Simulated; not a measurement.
Species: Th IV. Configuration: [Rn] 5f1 (the NIST ground configuration). Calculated with a radial shooting solver on a logarithmic mesh with Libxc functionals: Dirac Kohn-Sham, BLYP, spin-unpolarised, spherical densities, finite nucleus; open shells are shared between the two j in proportion to 2j + 1; Fermi nuclear charge, rms radius 5.7848 fm.

Normalised radial functions P(r) = r R(r) (large component), r in bohr:

```
   r/bohr * 5d5/2 (the largest magnitude, 1.18, reaches the edge; | marks zero)
 0.000747                             *
  0.00116                             *
 0.001815                             *
 0.002819                             *
 0.004412                             *
  0.00685                             *
  0.01072                             *
  0.01665                             |*
  0.02585                             | *
  0.04046                             |    *
  0.06282                             |        *
  0.09832                             |         *
   0.1527                             | *
   0.2389                *            |
    0.371                   *         |
   0.5761                             |              *
   0.9017                             |                          *
      1.4                             |             *
    2.191                             |  *
    3.402                             *
    5.325                             *
```

5d5/2: eigenvalue -105.39 eV, 2 radial nodes at r = 0.163, 0.449 bohr, <r> = 0.946 bohr, 90 % of the charge inside 1.38 bohr.

Cost: the run behind this took 0.25 s of wall time on one thread (processor not recorded).
